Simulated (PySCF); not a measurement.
PySCF input for Na(OH) (HNaO), SMILES [OH][Na], PBE/def2-TZVPD. Coordinates come from a ωB97X-D3(BJ)/def2-TZVPD optimisation. The isomer is the one that the SMILES or the coordinates give; other isomers of the formula were not compared.

```python
import numpy as np
from pyscf import gto, scf, dft, lo
from pyscf.data import radii
from pyscf.prop.polarizability import rks as pol

mol = gto.M(
    atom='''
    Na    0.00000000    0.00000000   -0.92386655
    O     0.00000000    0.00000000    1.02331020
    H     0.00000000    0.00000000    1.97605051
    ''',
    basis='def2-TZVPD',
    charge=0,
    spin=0,
    symmetry=True,
    symmetry_subgroup='C2v',
    max_memory=1600,
    verbose=4,
)
mf = dft.RKS(mol, xc='pbe').density_fit(auxbasis='def2-universal-jkfit')
mf.grids.level = 3
mf.conv_tol = 1e-10
mf.max_cycle = 100
mf.kernel()
mf.analyze()

dm = mf.make_rdm1()
dma, dmb = (dm[0], dm[1]) if dm.ndim == 3 else (dm / 2, dm / 2)
S, Zs, sl = mol.intor('int1e_ovlp'), mol.atom_charges(), mol.aoslice_by_atom()[:, 2:]
def atom_sum(d, blocks=sl):
    return np.array([d[p0:p1].sum() for p0, p1 in blocks])
pop = {'Mulliken': (atom_sum(np.diag(dma @ S)), atom_sum(np.diag(dmb @ S)))}
for name, c in (('lowdin', lo.orth_ao(mol, 'lowdin', pre_orth_ao=None)), ('meta_lowdin', lo.orth_ao(mol, 'meta_lowdin'))):
    c = S @ c
    pop[name] = (atom_sum(np.diag(c.T @ dma @ c)), atom_sum(np.diag(c.T @ dmb @ c)))
orbo = mf.mo_coeff[:, mf.mo_occ > 0]
c = S @ lo.vec_lowdin(lo.iao.iao(mol, orbo), S)
ref = lo.iao.reference_mol(mol).aoslice_by_atom()[:, 2:]
pop['IAO'] = (atom_sum(np.diag(c.T @ dma @ c), ref), atom_sum(np.diag(c.T @ dmb @ c), ref))
for name, (a, b) in pop.items():
    print(name, 'charges', (Zs - a - b).round(4), 'spin', (a - b).round(4))
PS, RS = (dma + dmb) @ S, (dma - dmb) @ S
mayer = np.array([[(PS[a:b, c:d] * PS[c:d, a:b].T + RS[a:b, c:d] * RS[c:d, a:b].T).sum() for c, d in sl] for a, b in sl])
c = S @ lo.orth_ao(mol, 'lowdin', pre_orth_ao=None)
wa, wb = c.T @ dma @ c, c.T @ dmb @ c
wiberg = np.array([[2 * (wa[a:b, e:f]**2 + wb[a:b, e:f]**2).sum() for e, f in sl] for a, b in sl])
for i in range(mol.natm):
    for j in range(i):
        if max(mayer[i, j], wiberg[i, j]) > 0.1:
            print(f'bond order {mol.atom_symbol(j)}{j + 1}-{mol.atom_symbol(i)}{i + 1}: Mayer {mayer[i, j]:.3f}, Wiberg (Lowdin) {wiberg[i, j]:.3f}')
# multipoles about the centre of nuclear charge
Zn = np.array([gto.charge(mol.atom_pure_symbol(i)) for i in range(mol.natm)])
O = Zn @ mol.atom_coords() / Zn.sum()
R = mol.atom_coords() - O
with mol.with_common_orig(O):
    r, rr = mol.intor('int1e_r'), mol.intor('int1e_rr').reshape(3, 3, mol.nao, mol.nao)
dip = (Zs @ R - np.einsum('xij,ij->x', r, dma + dmb)) * 2.541746473
q2 = np.einsum('a,ax,ay->xy', Zs, R, R) - np.einsum('xyij,ij->xy', rr, dma + dmb)
quad = (1.5 * q2 - 0.5 * np.trace(q2) * np.eye(3)) * 1.3450342
print('dipole / D', dip.round(4), 'traceless quadrupole (Buckingham) / D A', quad.round(4))
# charges fitted to the electrostatic potential on shells of 1.4 to 2.0 van der Waals radii
rv = radii.VDW[Zn]
leb = dft.LebedevGrid.MakeAngularGrid(50)[:, :3]
pts = np.vstack([p for s in (1.4, 1.6, 1.8, 2.0) for i in range(mol.natm) for p in [mol.atom_coord(i) + s * rv[i] * leb]
                 for p in [p[(np.linalg.norm(p[:, None] - mol.atom_coords(), axis=2) >= s * rv - 1e-6).all(1)]]])
A = 1 / np.linalg.norm(pts[:, None] - mol.atom_coords(), axis=2)
V = A @ Zs - np.hstack([np.einsum('gij,ij->g', mol.intor('int1e_grids', grids=p), dma + dmb) for p in np.array_split(pts, 40)])
n = mol.natm
esp = np.linalg.solve(np.block([[A.T @ A, np.ones((n, 1))], [np.ones((1, n)), np.zeros((1, 1))]]), np.r_[A.T @ V, mol.charge])[:n]
print('ESP charges', esp.round(4))
p = pol.Polarizability(mf)
p.max_cycle_cphf = 60
try:
    alpha = p.polarizability()
except RuntimeError as err:
    print('polarisability failed:', err)
```

Log of the run:

```
PySCF version 2.14.0

[INPUT] verbose = 4
[INPUT] num. atoms = 3
[INPUT] num. electrons = 20
[INPUT] charge = 0
[INPUT] spin (= nelec alpha-beta = 2S) = 0
[INPUT] symmetry True subgroup C2v
[INPUT] Mole.unit = angstrom
[INPUT] Symbol           X                Y                Z      unit          X                Y                Z       unit  Magmom
[INPUT]  1 Na     0.000000000000   0.000000000000  -0.923866550000 AA    0.000000000000   0.000000000000  -1.745854755147 Bohr   0.0
[INPUT]  2 O      0.000000000000   0.000000000000   1.023310200000 AA    0.000000000000   0.000000000000   1.933776018474 Bohr   0.0
[INPUT]  3 H      0.000000000000   0.000000000000   1.976050510000 AA    0.000000000000   0.000000000000   3.734194272207 Bohr   0.0

nuclear repulsion = 30.366136263331
point group symmetry = Coov, use subgroup C2v
symmetry origin: [0.00000000e+00 0.00000000e+00 5.66917846e-09]
symmetry axis x: [1. 0. 0.]
symmetry axis y: [0. 1. 0.]
symmetry axis z: [0. 0. 1.]
num. orbitals of irrep A1 = 39
num. orbitals of irrep A2 = 7
num. orbitals of irrep B1 = 19
num. orbitals of irrep B2 = 19
number of shells = 32
number of NR pGTOs = 122
number of NR cGTOs = 84
basis = def2-TZVPD
ecp = {}


[settings echo left out]
init E= -237.864423734226
HOMO (B2) = -0.408321380512185  LUMO (A1) = -0.0889912473836958  gap/eV = 8.68942
cycle= 1 E= -237.706721586285  delta_E= 0.158  |g|= 1.15  |ddm|= 1.18
HOMO (B1) = 0.0102441856221693  LUMO (B2) = 0.0102441856221689  gap/eV = -0.00000

WARN: B1 HOMO 0.0102441856221693 > system LUMO 0.0102441856221689


WARN: B2 LUMO 0.0102441856221689 < system HOMO 0.0102441856221693

cycle= 2 E= -232.119023937491  delta_E= 5.59  |g|= 3.16  |ddm|=  5.1
HOMO (B1) = -0.360924183138104  LUMO (A1) = -0.0821623609415596  gap/eV = 7.58550
cycle= 3 E= -237.893554472002  delta_E= -5.77  |g|= 0.534  |ddm|= 5.02
HOMO (B1) = -0.147170631354672  LUMO (A1) = -0.0621801547493419  gap/eV = 2.31271
cycle= 4 E= -237.964641045243  delta_E= -0.0711  |g|= 0.147  |ddm|= 0.542
HOMO (B1) = -0.137002758448101  LUMO (A1) = -0.0629882884795947  gap/eV = 2.01404
cycle= 5 E= -237.968160373142  delta_E= -0.00352  |g|= 0.0285  |ddm|= 0.124
HOMO (B1) = -0.1388077715353  LUMO (A1) = -0.065340589702366  gap/eV = 1.99914
cycle= 6 E= -237.968268524208  delta_E= -0.000108  |g|= 0.00572  |ddm|= 0.0287
HOMO (B1) = -0.139258006517322  LUMO (A1) = -0.0659413612952306  gap/eV = 1.99505
cycle= 7 E= -237.968273458173  delta_E= -4.93e-06  |g|= 0.00137  |ddm|= 0.00488
HOMO (B1) = -0.139421030143713  LUMO (A1) = -0.0660291234388168  gap/eV = 1.99710
cycle= 8 E= -237.968273797297  delta_E= -3.39e-07  |g|= 0.000189  |ddm|= 0.00135
HOMO (B1) = -0.139406050586265  LUMO (A1) = -0.0660489639096369  gap/eV = 1.99615
cycle= 9 E= -237.96827380373  delta_E= -6.43e-09  |g|= 2.54e-05  |ddm|= 0.000121
HOMO (B1) = -0.139411945361024  LUMO (A1) = -0.0660537874422644  gap/eV = 1.99618
cycle= 10 E= -237.968273803878  delta_E= -1.48e-10  |g|= 9.7e-07  |ddm|= 2.55e-05
HOMO (B1) = -0.139411968357707  LUMO (A1) = -0.0660539552832589  gap/eV = 1.99617
cycle= 11 E= -237.968273803879  delta_E= -2.84e-13  |g|= 4.3e-07  |ddm|= 8.91e-07
HOMO (B1) = -0.13941220133887  LUMO (A1) = -0.0660540039793958  gap/eV = 1.99618
Extra cycle  E= -237.968273803878  delta_E= 2.84e-13  |g|= 1.28e-06  |ddm|= 1.19e-06
converged SCF energy = -237.968273803878
**** SCF Summaries ****
Total Energy =                        -237.968273803878390
Nuclear Repulsion Energy =              30.366136263330972
One-electron Energy =                 -394.005454983629875
Two-electron Energy =                  125.671044916420513
Two-electron Coulomb Energy =          148.925494761988091
DFT Exchange-Correlation Energy =      -23.254449845567574
HOMO-LUMO gap [eV] =                     1.996178226079992
Wave-function symmetry = A1
occupancy for each irrep:     A1   A2   B1   B2
                               6    0    2    2
**** MO energy ****
MO #1 (A1 #1), energy= -37.9415859096971 occ= 2
MO #2 (A1 #2), energy= -18.6083030121873 occ= 2
MO #3 (A1 #3), energy= -2.06688341122696 occ= 2
MO #4 (B1 #1), energy= -1.04404334127707 occ= 2
MO #5 (B2 #1), energy= -1.04404334127624 occ= 2
MO #6 (A1 #4), energy= -1.04150429553204 occ= 2
MO #7 (A1 #5), energy= -0.737987922566013 occ= 2
MO #8 (A1 #6), energy= -0.288905735766292 occ= 2
MO #9 (B1 #2), energy= -0.13941220133887 occ= 2
MO #10 (B2 #2), energy= -0.139412201343101 occ= 2
MO #11 (A1 #7), energy= -0.0660540039793958 occ= 0
MO #12 (B1 #3), energy= 0.000201859353576861 occ= 0
MO #13 (B2 #3), energy= 0.000201859322465969 occ= 0
MO #14 (A1 #8), energy= 0.00702433079585169 occ= 0
MO #15 (A1 #9), energy= 0.0323507200824718 occ= 0
MO #16 (B1 #4), energy= 0.0395179899132534 occ= 0
MO #17 (B2 #4), energy= 0.039517989898062 occ= 0
MO #18 (A1 #10), energy= 0.0584338221953651 occ= 0
MO #19 (A1 #11), energy= 0.0797144258453501 occ= 0
MO #20 (B1 #5), energy= 0.120985657233205 occ= 0
MO #21 (B2 #5), energy= 0.120985657225575 occ= 0
MO #22 (B1 #6), energy= 0.176289387442275 occ= 0
MO #23 (B2 #6), energy= 0.176289387416581 occ= 0
MO #24 (A1 #12), energy= 0.183855322159086 occ= 0
MO #25 (A2 #1), energy= 0.195515988587777 occ= 0
MO #26 (A1 #13), energy= 0.195516031767515 occ= 0
MO #27 (A1 #14), energy= 0.224138661240451 occ= 0
MO #28 (B1 #7), energy= 0.232534132267856 occ= 0
MO #29 (B2 #7), energy= 0.232534132251872 occ= 0
MO #30 (A1 #15), energy= 0.250363441121033 occ= 0
MO #31 (A1 #16), energy= 0.334967326994757 occ= 0
MO #32 (B1 #8), energy= 0.345952237090063 occ= 0
MO #33 (B2 #8), energy= 0.34595223707802 occ= 0
MO #34 (A1 #17), energy= 0.377460339212767 occ= 0
MO #35 (A2 #2), energy= 0.434817548396491 occ= 0
MO #36 (A1 #18), energy= 0.434818110808919 occ= 0
MO #37 (A1 #19), energy= 0.493278935505948 occ= 0
MO #38 (B1 #9), energy= 0.583840453069804 occ= 0
MO #39 (B2 #9), energy= 0.583840453059411 occ= 0
MO #40 (A1 #20), energy= 0.725987054957805 occ= 0
MO #41 (B1 #10), energy= 0.729959880173314 occ= 0
MO #42 (B2 #10), energy= 0.729959880172738 occ= 0
MO #43 (A1 #21), energy= 0.859467194039155 occ= 0
MO #44 (A2 #3), energy= 0.994234989111495 occ= 0
MO #45 (A1 #22), energy= 0.994235132735393 occ= 0
MO #46 (A1 #23), energy= 1.00941148664944 occ= 0
MO #47 (B1 #11), energy= 1.06139211725777 occ= 0
MO #48 (B2 #11), energy= 1.06139211725075 occ= 0
MO #49 (A1 #24), energy= 1.1050182172001 occ= 0
MO #50 (B1 #12), energy= 1.20975081539249 occ= 0
MO #51 (B2 #12), energy= 1.20975081538812 occ= 0
MO #52 (A1 #25), energy= 1.31574643287548 occ= 0
MO #53 (B1 #13), energy= 1.71243706943215 occ= 0
MO #54 (B2 #13), energy= 1.71243706942806 occ= 0
MO #55 (A1 #26), energy= 1.76097520711009 occ= 0
MO #56 (A2 #4), energy= 1.76097817483667 occ= 0
MO #57 (A1 #27), energy= 1.91617008861047 occ= 0
MO #58 (B1 #14), energy= 2.1826476545547 occ= 0
MO #59 (B2 #14), energy= 2.18264765455677 occ= 0
MO #60 (A1 #28), energy= 2.66741454345166 occ= 0
MO #61 (B1 #15), energy= 2.8103367063731 occ= 0
MO #62 (B2 #15), energy= 2.8103367063693 occ= 0
MO #63 (A1 #29), energy= 2.89279518272303 occ= 0
MO #64 (A1 #30), energy= 3.08798931220539 occ= 0
MO #65 (A1 #31), energy= 3.89902944176348 occ= 0
MO #66 (A1 #32), energy= 4.33668339065245 occ= 0
MO #67 (A2 #5), energy= 5.12002362969464 occ= 0
MO #68 (A1 #33), energy= 5.12002621230796 occ= 0
MO #69 (B1 #16), energy= 5.16093442548561 occ= 0
MO #70 (B2 #16), energy= 5.16093442548561 occ= 0
MO #71 (B1 #17), energy= 5.42050600044974 occ= 0
MO #72 (B2 #17), energy= 5.42050600044739 occ= 0
MO #73 (A1 #34), energy= 5.54846528469155 occ= 0
MO #74 (A2 #6), energy= 5.54846568009691 occ= 0
MO #75 (B1 #18), energy= 5.63809565990365 occ= 0
MO #76 (B2 #18), energy= 5.63809565990289 occ= 0
MO #77 (A1 #35), energy= 5.65945693660943 occ= 0
MO #78 (A2 #7), energy= 6.37253629755952 occ= 0
MO #79 (A1 #36), energy= 6.37262179132513 occ= 0
MO #80 (A1 #37), energy= 6.39458034135449 occ= 0
MO #81 (B1 #19), energy= 6.51272387944377 occ= 0
MO #82 (B2 #19), energy= 6.51272387944061 occ= 0
MO #83 (A1 #38), energy= 7.09072100399364 occ= 0
MO #84 (A1 #39), energy= 43.2775803838253 occ= 0
 ** Mulliken pop on meta-lowdin orthogonal AOs  **
 ** Mulliken pop  **
pop of  0 Na 1s           1.99997
pop of  0 Na 2s           1.99929
pop of  0 Na 3s           0.08227
pop of  0 Na 4s           0.00081
pop of  0 Na 5s           0.00059
pop of  0 Na 2px          1.99939
pop of  0 Na 2py          1.99939
pop of  0 Na 2pz          1.99910
pop of  0 Na 3px          0.01522
pop of  0 Na 3py          0.01522
pop of  0 Na 3pz          0.00255
pop of  0 Na 4px          0.00051
pop of  0 Na 4py          0.00051
pop of  0 Na 4pz          0.00043
pop of  0 Na 5px          0.00204
pop of  0 Na 5py          0.00204
pop of  0 Na 5pz          0.00044
pop of  0 Na 6px          0.00003
pop of  0 Na 6py          0.00003
pop of  0 Na 6pz          0.00010
pop of  0 Na 3dxy         0.00000
pop of  0 Na 3dyz         0.00438
pop of  0 Na 3dz^2        0.00074
pop of  0 Na 3dxz         0.00438
pop of  0 Na 3dx2-y2      0.00000
pop of  0 Na 4dxy         0.00000
pop of  0 Na 4dyz         0.00050
pop of  0 Na 4dz^2        0.00055
pop of  0 Na 4dxz         0.00050
pop of  0 Na 4dx2-y2      0.00000
pop of  0 Na 5dxy         0.00000
pop of  0 Na 5dyz         0.00004
pop of  0 Na 5dz^2        0.00023
pop of  0 Na 5dxz         0.00004
pop of  0 Na 5dx2-y2      0.00000
pop of  1 O 1s            1.99993
pop of  1 O 2s            1.74064
pop of  1 O 3s            0.00754
pop of  1 O 4s            0.00054
pop of  1 O 5s            0.00030
pop of  1 O 6s            0.00017
pop of  1 O 2px           1.92926
pop of  1 O 2py           1.92926
pop of  1 O 2pz           1.47138
pop of  1 O 3px           0.03056
pop of  1 O 3py           0.03056
pop of  1 O 3pz           0.00199
pop of  1 O 4px           0.00228
pop of  1 O 4py           0.00228
pop of  1 O 4pz           0.00044
pop of  1 O 5px           0.00001
pop of  1 O 5py           0.00001
pop of  1 O 5pz           0.00064
pop of  1 O 3dxy          0.00000
pop of  1 O 3dyz          0.00020
pop of  1 O 3dz^2         0.00333
pop of  1 O 3dxz          0.00020
pop of  1 O 3dx2-y2       0.00000
pop of  1 O 4dxy          0.00000
pop of  1 O 4dyz          0.00010
pop of  1 O 4dz^2         0.00008
pop of  1 O 4dxz          0.00010
pop of  1 O 4dx2-y2       0.00000
pop of  1 O 5dxy          0.00000
pop of  1 O 5dyz          0.00037
pop of  1 O 5dz^2         0.00030
pop of  1 O 5dxz          0.00037
pop of  1 O 5dx2-y2       0.00000
pop of  1 O 4f-3          0.00000
pop of  1 O 4f-2          0.00000
pop of  1 O 4f-1          0.00018
pop of  1 O 4f+0          0.00067
pop of  1 O 4f+1          0.00018
pop of  1 O 4f+2          0.00000
pop of  1 O 4f+3          0.00000
pop of  2 H 1s            0.67028
pop of  2 H 2s            0.00704
pop of  2 H 3s            0.00563
pop of  2 H 2px           0.00944
pop of  2 H 2py           0.00944
pop of  2 H 2pz           0.00101
pop of  2 H 3px           0.00549
pop of  2 H 3py           0.00549
pop of  2 H 3pz           0.00102
 [note: PySCF takes these on meta-Lowdin orbitals]
 ** Mulliken atomic charges  **
charge of    0Na =      0.86874
charge of    1O =     -1.15389
charge of    2H =      0.28515
Dipole moment(X, Y, Z, Debye):  0.00000,  0.00000, -6.55077
Mulliken charges [ 0.9485 -1.0915  0.143 ] spin [0. 0. 0.]
lowdin charges [ 0.6931 -0.5664 -0.1267] spin [0. 0. 0.]
meta_lowdin charges [ 0.8687 -1.1539  0.2851] spin [0. 0. 0.]
IAO charges [ 0.9126 -1.2408  0.3282] spin [0. 0. 0.]
bond order Na1-O2: Mayer 0.161, Wiberg (Lowdin) 0.994
bond order O2-H3: Mayer 1.057, Wiberg (Lowdin) 1.612
dipole / D [ 0.      0.     -6.5508] traceless quadrupole (Buckingham) / D A [[-3.286  0.     0.   ]
 [ 0.    -3.286  0.   ]
 [ 0.     0.     6.572]]
ESP charges [ 0.9196 -1.4254  0.5058]
Isotropic polarizability 26.2298295032
Polarizability anisotropy 1.32553486329
```

The run converged.
